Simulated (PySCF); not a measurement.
B(H)3(HOMe) (CH7BO), SMILES B.CO (of its parts, which are bonded in the computed structure), neutral, multiplicity 1.

Geometry: PBE-D3(BJ)/def2-TZVP.

Calculation: TDA-CAM-B3LYP/def2-SVPD (PySCF).

Vertical excitations. Isolated molecule, no solvent.

Computed lowest excited states:
| state | energy (eV) | λ (nm) | f | main pairs |
|---|---|---|---|---|
| S1 | 6.73 | 184 | 0.006 | HOMO→LUMO 89 % |
| S2 | 7.10 | 175 | 0.013 | HOMO−1→LUMO 89 % |
| S3 | 8.20 | 151 | 0.063 | HOMO→LUMO+1 66 %, HOMO→LUMO+2 25 % |
| S4 | 8.51 | 146 | 0.065 | HOMO−1→LUMO+1 50 %, HOMO−1→LUMO+2 37 % |
| S5 | 8.58 | 145 | 0.006 | HOMO−2→LUMO 76 % |
| S6 | 8.66 | 143 | 0.024 | HOMO→LUMO+2 53 %, HOMO→LUMO+1 25 % |
| S7 | 8.97 | 138 | 0.021 | HOMO→LUMO+4 33 %, HOMO→LUMO+3 21 %, HOMO→LUMO+2 12 %, HOMO−1→LUMO+2 6 % |
| S8 | 9.01 | 138 | 0.021 | HOMO−1→LUMO+1 34 %, HOMO−1→LUMO+2 32 %, HOMO−1→LUMO+4 12 %, HOMO→LUMO+3 10 % |
| S9 | 9.18 | 135 | 0.038 | HOMO−1→LUMO+4 35 %, HOMO−1→LUMO+3 30 %, HOMO−1→LUMO+2 12 % |
| S10 | 9.26 | 134 | 0.023 | HOMO→LUMO+3 51 %, HOMO→LUMO+4 27 % |
| T1 | 6.51 | 191 | 0 | HOMO→LUMO 84 % |
| T2 | 6.88 | 180 | 0 | HOMO−1→LUMO 83 % |
| T3 | 7.93 | 156 | 0 | HOMO→LUMO+1 43 %, HOMO→LUMO+2 39 % |
| T4 | 8.15 | 152 | 0 | HOMO−2→LUMO 66 %, HOMO→LUMO+4 11 % |
Triplets are in the Tamm–Dancoff approximation.
